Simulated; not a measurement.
A set of 12 reactions (isomerisation), with CCSD(T)/CBS values in kJ/mol:

| reaction | ΔE |
| --- | --- |
| `C=C(C)O[SiH3]` → `OC1([SiH3])CC1` | 146.0 |
| `N[Si]1(F)C[SiH2]1` → `FC1([SiH3])N[SiH2]1` | 312.0 |
| `C/C=C(\C)[SiH3]` → `C/C=C\C[SiH3]` | 1.6 |
| `N=C(F)[SiH2][GeH3]` → `N[Si@H]1[GeH2][C@@H]1F` | 13.0 |
| `CC(C)(C)P` → `C=P(C)(C)C` | 75.4 |
| `C[CH]1[O][Al]1[Br]` → `[Br][Al]1[CH2]O[CH2]1` | 81.4 |
| `O[CH]1C[NH][AlH]1` → `CC1[NH][AlH][O]1` | -180.5 |
| `C/C=C(\C)[SiH3]` → `C=CCC[SiH3]` | 14.0 |
| `CN[SiH](Cl)Cl` → `NC[SiH](Cl)Cl` | 71.9 |
| `CC(Cl)C=O` → `ClC1CCO1` | 76.6 |
| `C[Se]C[SiH3]` → `CC[SiH2][SeH]` | -106.1 |
| `O[Si](F)([SiH3])[SiH3]` → `F[SiH2]O[SiH2][SiH3]` | -116.4 |

Gas-phase electronic energies from the program, PBE0-D4/def2-TZVP geometries. CCSD(T)/CBS is the MP2 limit (def2-TZVPP, def2-QZVPP) plus CCSD(T) − MP2 in def2-TZVPP, frozen cores. Double bonds are as drawn, so ΔE can hold a change between cis and trans. DFT in def2-TZVPP. B3LYP here is the variant with VWN-RPA as its local correlation; programs differ in this. For Br, Ge, Se outer-core shells are correlated without core-valence functions, which leaves a few kJ/mol of doubt a bond. Scalar relativity is left out up to krypton. One conformer a species, not always the lowest. Close contacts that the SMILES don't draw, and that count in the energies: O···Al 2.36 Å in `[Br][Al]1[CH2]O[CH2]1`.

Q: Give the mean, mean absolute and largest difference (level minus CCSD(T)/CBS, kJ/mol) for: PBE-D4, r2SCAN-D4, B3LYP-D4, ωB97X-V, B2PLYP, PBE, PBE0, B3LYP, SCS-MP2/def2-TZVPP, CCSD/def2-TZVPP, CCSD(T)/def2-TZVPP, HF/def2-QZVPP, MP2/def2-QZVPP, SCS-MP2/def2-QZVPP. (Estimate.)

A: The calculation gave: 
```tsv
level	mean	mean absolute	largest
PBE-D4	-1.5	10.9	31.8
r2SCAN-D4	-1.6	4.7	-16.0
B3LYP-D4	1.2	6.1	-15.5
ωB97X-V	-2.8	5.9	-15.5
B2PLYP	1.5	4.3	11.5
PBE	-1.3	10.9	31.3
PBE0	-2.8	8.4	19.7
B3LYP	1.5	6.3	15.2
SCS-MP2/def2-TZVPP	1.3	5.3	-13.3
CCSD/def2-TZVPP	1.6	3.7	13.6
CCSD(T)/def2-TZVPP	1.9	3.0	12.6
HF/def2-QZVPP	2.7	13.2	39.3
MP2/def2-QZVPP	-1.3	5.0	-9.2
SCS-MP2/def2-QZVPP	0.2	4.0	-13.7
```

The largest T1 diagnostic in the set is 0.014, for `FC1([SiH3])N[SiH2]1` (customary mark 0.02).

CCSD(T)/CBS is a level of theory with its own doubt, and the functionals carry their triple-zeta basis error, so these figures describe this set and don't rank the functionals.

Wall-clock times of runs on species here (9 to 16 atoms): PBE-D4/def2-TZVPP single point (23 runs), 1 to 3.6 s each on 2 to 4 threads, plus one NVIDIA H100 GPU for one of the runs; B3LYP-D4/def2-TZVPP single point (23 runs), 1.8 to 7.5 s each on 2 to 4 threads, plus one NVIDIA H100 GPU for one of the runs; MP2/def2-QZVPP single point (23 runs), 5.5 to 37 s each on 2 to 4 threads, plus one NVIDIA H100 GPU for one of the runs; CCSD(T)/def2-TZVPP single point (23 runs), 8.5 s to 14 min each on 2 to 4 threads, plus one NVIDIA H100 GPU for one of the runs. They ran on various AMD EPYC, Arm Neoverse and Intel Xeon processors. The hosts and some GPUs were shared, and the program was a development build.
